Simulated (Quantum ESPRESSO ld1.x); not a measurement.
The run below uses ld1.x (Quantum ESPRESSO 7.5).

```
 &input
    zed=84.0,
    iswitch=1,
    rel=2,
    dft='BLYP',
    config='[Xe] 4f14 5d9',
    rel_dist='average',
    verbosity='high',
    lsmall=.true.,
    prefix='ld1',
    max_out_wfc=37,
    file_charge='ld1.rho',
 /
```

It prints (banner and zero overlaps left out):

```
     Program LD1 v.7.5 starts

     --------------------------- All-electron run ----------------------------

     dirac relativistic calculation

     atomic number is 84.00
     dft =BLYP   lsd =0 sic =0 latt =0  beta=0.20 tr2=1.0E-14
     Exchange-correlation= BLYP
                           (   1   3   1   3   0   0   0)
     mesh =2131 r(mesh) = 100.40211 a.u. xmin = -8.00 dx = 0.00800
     1 Ry =  13.60569312 eV, c = 137.03599908

     n l j   nl                  e(Ry)          e(Ha)          e(eV)
     Spin orbit split results
     1 0 0.5 1S 1( 2.00)   -6851.240904374   -3425.620452187 -93215.8812566
     2 0 0.5 2S 1( 2.00)   -1240.913598241    -620.456799121 -16883.4896098
     2 1 0.5 2P 1( 2.00)   -1192.912055121    -596.456027560 -16230.3953447
     2 1 1.5 2P 1( 4.00)   -1012.267744928    -506.133872464 -13772.6042958
     3 0 0.5 3S 1( 2.00)    -306.207757733    -153.103878866  -4166.1687836
     3 1 0.5 3P 1( 2.00)    -284.532884669    -142.266442334  -3871.2671122
     3 1 1.5 3P 1( 4.00)    -243.944535407    -121.972267704  -3319.0344878
     4 0 0.5 4S 1( 2.00)     -76.336522536     -38.168261268  -1038.6112997
     4 1 0.5 4P 1( 2.00)     -66.875720094     -33.437860047   -909.8905250
     4 1 1.5 4P 1( 4.00)     -56.798675999     -28.399338000   -772.7853554
     3 2 1.5 3D 1( 4.00)    -208.620919230    -104.310459615  -2838.4322061
     3 2 2.5 3D 1( 6.00)    -200.052130464    -100.026065232  -2721.8478957
     5 0 0.5 5S 1( 2.00)     -19.184215455      -9.592107727   -261.0145483
     5 1 0.5 5P 1( 2.00)     -15.828419656      -7.914209828   -215.3566205
     5 1 1.5 5P 1( 4.00)     -13.779688932      -6.889844466   -187.4822189
     4 2 1.5 4D 1( 4.00)     -41.459900034     -20.729950017   -564.0906768
     4 2 2.5 4D 1( 6.00)     -39.579559596     -19.789779798   -538.5073418
     4 3 2.5 4F 1( 6.00)     -19.624985237      -9.812492619   -267.0115267
     4 3 3.5 4F 1( 8.00)     -19.184326729      -9.592163365   -261.0160623
     5 2 1.5 5D 1( 3.60)      -8.954816430      -4.477408215   -121.8364843
     5 2 2.5 5D 1( 5.40)      -8.672145089      -4.336072545   -117.9905448
     Averaged results
     1 0     1S 1( 2.00)   -6851.240904374   -3425.620452187 -93215.8812566
     2 0     2S 1( 2.00)   -1240.913598241    -620.456799121 -16883.4896098
     2 1     2P 1( 6.00)   -1072.482514992    -536.241257496 -14591.8679788
     3 0     3S 1( 2.00)    -306.207757733    -153.103878866  -4166.1687836
     3 1     3P 1( 6.00)    -257.473985161    -128.736992580  -3503.1120293
     4 0     4S 1( 2.00)     -76.336522536     -38.168261268  -1038.6112997
     4 1     4P 1( 6.00)     -60.157690698     -30.078845349   -818.4870786
     3 2     3D 1(10.00)    -203.479645970    -101.739822985  -2768.4816198
     5 0     5S 1( 2.00)     -19.184215455      -9.592107727   -261.0145483
     5 1     5P 1( 6.00)     -14.462599173      -7.231299587   -196.7736861
     4 2     4D 1(10.00)     -40.331695771     -20.165847886   -548.7406758
     4 3     4F 1(14.00)     -19.373180376      -9.686590188   -263.5855470
     5 2     5D 1( 9.00)      -8.785213625      -4.392606813   -119.5289206

     final scf error:  9.8E-15 reached in  26 iterations

     Etot =  -44473.603074 Ry,  -22236.801537 Ha, -605094.195498 eV

     Ekin =   52280.293095 Ry,   26140.146547 Ha,  711309.624231 eV
     Encl = -112461.316780 Ry,  -56230.658390 Ha,-1530114.164317 eV
     Eh   =   16517.987745 Ry,    8258.993872 Ha,  224738.672264 eV
     Exc  =    -810.567134 Ry,    -405.283567 Ha,  -11028.327675 eV
```

Run on one thread of a shared host, so times are rough (Intel(R) Xeon(R) Processor @ 2.60GHz): 0.6 s of CPU time, 1.6 s wall, 26 iterations on 2131 mesh points.
